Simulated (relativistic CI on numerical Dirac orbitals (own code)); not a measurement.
## Judd-Ofelt analysis for Fm3+

Calculated at this level of theory: Dirac-Coulomb-Breit CI, KLI orbitals optimised for each configuration, model QED (radiative potential, 1s self-energy scaled to tabulated hydrogen-like ionisation energies), valence Slater integrals scaled by 0.8 (own radial code, finite nucleus).

Configuration 5f¹¹ alone, in intermediate coupling. Take Ω₂ = 6.39, Ω₄ = 4.5, Ω₆ = 1.65 (10⁻²⁰ cm²) and refractive index n = 1.61 as given. A_ED = 64π⁴e²ν³ n(n² + 2)²/[27h(2J + 1)] Σ Ω_λ |U^λ|², in Gaussian units with ν in cm⁻¹, and A_MD is n³ times the free-ion magnetic-dipole rate; a dash marks a rate that is forbidden or under 2 % of the level's free-ion decay.

Emitting level ⁴I°9/2 at 19990 cm⁻¹ (radiative decay alone: multiphonon quenching in a host is left out, and the level can lie too high or too low):

```csv
To,ν (cm⁻¹),U² squared,U⁴ squared,U⁶ squared,Free-ion A(M1) (s⁻¹)
⁴I°15/2,19990,0.0000,0.2270,0.3578,-
²G°9/2,11184,0.0920,0.0025,0.3901,26.3
²H°11/2,9251,0.1010,0.0324,0.3814,11.6
⁴I°13/2,7293,0.0374,0.0628,0.0015,-
²P°3/2,6100,0.0000,0.0977,0.1148,-
```

(1) Give the rates, branching ratios and the radiative lifetime.

Answers

(1) The rates are:

| To | λ (nm) | A_ED (s⁻¹) | A_MD (s⁻¹) | β (%) |
| --- | --- | --- | --- | --- |
| ⁴I°15/2 | 500 | 3510 | 0 | 77.3 |
| ²G°9/2 | 894 | 475 | 110 | 12.9 |
| ²H°11/2 | 1081 | 307 | 48.2 | 7.8 |
| ⁴I°13/2 | 1371 | 55.5 | 0 | 1.2 |
| ²P°3/2 | 1639 | 39 | 0 | 0.9 |

τ_rad = 2.20e-04 s. Computed level positions enter as ν³, so measured ones would change the rates. For the strongest line (500 nm) and an assumed effective width Δλ = 7.5 nm (300 cm⁻¹), the Füchtbauer-Ladenburg formula σ = λ⁴A/(8πcn²Δλ) gives a peak emission cross-section of 1.5 × 10⁻²⁰ cm².

The run behind this took 0.18 s of wall time on one thread (processor not recorded).
